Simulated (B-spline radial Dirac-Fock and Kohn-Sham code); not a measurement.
# Ionisation of each subshell: Th³⁺

System: the Th³⁺ ion, [Rn] 5f1, inside a Watson sphere of charge -3 and radius 1.6 Å (a model of the Madelung potential; inside it an electron's potential energy is raised by 27.0 eV); nuclear rms radius 5.7848 fm (A = 232).

Input of the calculation (task.json; shells as n, l, electrons):

```json
{"items": [{
  "Z": 90,
  "q": 3,
  "cfg": [[1, 0, 2], [2, 0, 2], [2, 1, 6], [3, 0, 2], [3, 1, 6], [3, 2, 10], [4, 0, 2], [4, 1, 6], [4, 2, 10], [4, 3, 14], [5, 0, 2], [5, 1, 6], [5, 2, 10], [5, 3, 1], [6, 0, 2], [6, 1, 6]],
  "A": 232,
  "rrms": 5.7848,
  "watson": [-3, 1.6],
  "do": ["binding"]
}]}
```

Run with: `python xray_run.py task.json out`

These are calculated numbers from a B-spline atomic structure program; the model is Dirac-Fock ΔSCF + Breit + QED. No correlation. Energies are counted from the vacuum level.

All terms are in eV, carry their sign (relaxation lowers the binding energy) and add up to the binding energy; ⟨r⟩ is the mean radius of the orbital in the initial state.

```
subshell  −ε (Koopmans)  relaxation    Breit      QED  binding energy  ⟨r⟩ (bohr)
      1s       110440.1     -114.20  -444.54  -236.83        109644.6       0.014
      2s        20646.0      -73.35   -54.50   -38.62         20479.5       0.058
   2p1/2        19866.3      -78.95   -90.14    -2.62         19694.6       0.048
   2p3/2        16429.2      -73.35   -49.01    -4.91         16301.9       0.057
      3s         5259.5      -46.87   -10.66    -9.10          5192.8       0.152
   3p1/2         4906.5      -48.38   -18.05    -0.89          4839.1       0.143
   3p3/2         4110.8      -45.28    -9.12    -1.31          4055.0       0.161
   3d3/2         3550.6      -48.86    -7.91     0.63          3494.5       0.139
   3d5/2         3388.6      -47.83    -5.19     0.22          3335.8       0.144
      4s         1370.4      -28.01    -2.41    -2.40          1337.6       0.331
   4p1/2         1211.4      -28.12    -4.18    -0.19          1178.9       0.330
   4p3/2         1003.7      -26.47    -1.81    -0.30           975.1       0.365
   4d3/2          748.1      -26.66    -1.29     0.18           720.3       0.363
   4d5/2          709.4      -26.17    -0.65     0.08           682.6       0.374
   4f5/2          372.9      -26.80     0.01     0.15           346.2       0.367
   4f7/2          363.1      -26.54     0.29     0.12           337.0       0.372
      5s          319.1      -18.30    -0.54    -0.57           299.7       0.702
   5p1/2          256.0      -17.92    -0.88    -0.03           237.2       0.733
   5p3/2          208.5      -17.07    -0.35    -0.06           191.1       0.807
   5d3/2          112.5      -15.93    -0.18     0.03           96.42       0.913
   5d5/2          105.3      -15.67    -0.07     0.01           89.61       0.940
      5f           0.85        0.00     0.00     0.00            0.85      17.755
      6s          59.60      -11.69    -0.17    -0.13           47.60       1.544
   6p1/2          38.77      -10.87    -0.22    -0.02           27.66       1.692
   6p3/2          29.71       -9.98    -0.12    -0.03           19.57       1.884
```

For the deepest level, K (1s), the Breit terms make up -0.405 % of the binding energy, QED -0.216 % and orbital relaxation -0.104 %.
